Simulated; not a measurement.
Values are calculated unless marked as measured or tabulated.
Spin polarisation of the 7p1 shell in neutral lawrencium. Start: [Rn] 5f14 7s2 7p(up 0.5, down 0.5); electrons of 7p are moved from spin down to spin up, other shells keep equal spins. Level of theory: scalar-relativistic Kohn-Sham, r2SCAN, spin-polarised, spherical densities, finite nucleus; meta-GGA in the generalised Kohn-Sham scheme; Fermi nuclear charge, rms radius of each element as measured or else 0.836 A^(1/3) + 0.57 fm (a radial shooting solver on a logarithmic mesh with Libxc functionals).

moment (Bohr magnetons)  E - E(0) (eV)  e(7p up) (eV)  e(7p down) (eV)  7s down minus up (eV)
0                                0.000         -1.891           -1.891                 0.000
0.25                            -0.013         -1.989           -1.776                  0.087
0.5                             -0.054         -2.073           -1.634                  0.174
0.75                            -0.124         -2.145           -1.437                  0.261
1                               -0.238         -2.209           -1.037                  0.364

At moment 1 the spin-polarisation energy is -0.238 eV and the 7p exchange splitting 1.173 eV, that is 1.173 eV per Bohr magneton; E = -I m^2/4 would give I = 0.954 eV.

Time and hardware: 5 timed runs behind this took 0.31 to 0.35 s of wall time each (median 0.33 s), on one thread (processor not recorded).
